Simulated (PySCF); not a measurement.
**SiGe2H8O2**

The system: SiGe2H8O2, a small molecule; neutral, singlet. The structure, one conformer, was relaxed in the gas phase by PBE0-D3(BJ)/def2-SVP. No frequency run checks that it is a minimum.

SMILES: O[SiH]([GeH3])[O][GeH3]

Coordinates in Å:
```
Si1    -0.870    0.671    0.358
Ge2    -1.479   -1.623    0.489
O3      0.738    0.891    0.689
Ge4     2.223    0.399   -0.169
O5     -1.236    1.105   -1.210
H6     -1.604    1.529    1.335
H7     -0.973   -2.244    1.806
H8     -0.865   -2.424   -0.676
H9     -3.009   -1.800    0.435
H10     3.349    0.487    0.870
H11     2.459    1.374   -1.335
H12     2.039   -1.041   -0.684
H13    -1.180    2.041   -1.425
```

Shieldings: GIAO PBE0/pcSseg-1. Shifts are against computed references at the same level: H TMS (σ 31.27 ppm), Si TMS (σ 352.0 ppm). Core levels by delta-SCF with SCAN, pcX-2 on the ionised atom and pcseg-1 elsewhere, spin-free X2C (2p3/2 is the spin-free 2p value less a third of a first-order spin-orbit splitting); from the vacuum level, for chosen atoms.

Q: Give the NMR and core-level values of the distinct atoms.

A: 
| atoms | bonded to | σ (ppm) | δ (ppm) | core level (eV) |
| --- | --- | --- | --- | --- |
| Si1 | 1 Ge + 2 O + 1 H | 351.4 | 0.6 | 2p3/2 107.39 |
| Ge2 | 1 Si + 3 H | 1697.1 | - | - |
| O3 | 1 Ge + 1 Si | 276.6 | - | 1s 537.32 |
| Ge4 | 1 O + 3 H | 1418.9 | - | - |
| O5 | 1 Si + 1 H | 262.8 | - | 1s 538.49 |
| H6 | 1 Si | 25.62 | 5.64 | - |
| H7 H8 H9 | 1 Ge | 27.88 | 3.38 | - |
| H10 H11 H12 | 1 Ge | 26.08 | 5.18 | - |
| H13 | 1 O | 29.17 | 2.09 | - |

Values are those of this one static structure, with the three H of a rotating XH3 group averaged; atoms that internal rotation interchanges would show their mean in an NMR spectrum.

Q: Which of O3, O5 holds its core electrons tightest, and by how much against the loosest?

A: O5 (bonded to 1 Si + 1 H), by 1.18 eV over O3 (bonded to 1 Ge + 1 Si).

Q: By CAM-B3LYP/def2-SVPD (TDDFT singlets, Tamm-Dancoff triplets, ionisation by delta-SCF), where does absorption start, and what does vertical ionisation take?

A: The lowest singlet lies at 6.51 eV (f 0.007), the strongest of the first 6 at 7.87 eV (f 0.226), the lowest triplet at 5.99 eV; vertical ionisation takes 9.72 eV.

Shieldings and excitations lack spin-orbit coupling, which matters at and next to atoms heavier than Zn.

Timing: 3 timed runs behind this (inputs of 13 atoms) needed 27 to 97 s of wall time each, on one thread of Arm Neoverse V2. Of these: PBE0/pcSseg-1 NMR shielding, 34 s; TDDFT CAM-B3LYP/def2-SVPD, 97 s. Each time covers all that its run computed. The hosts were shared with other jobs.
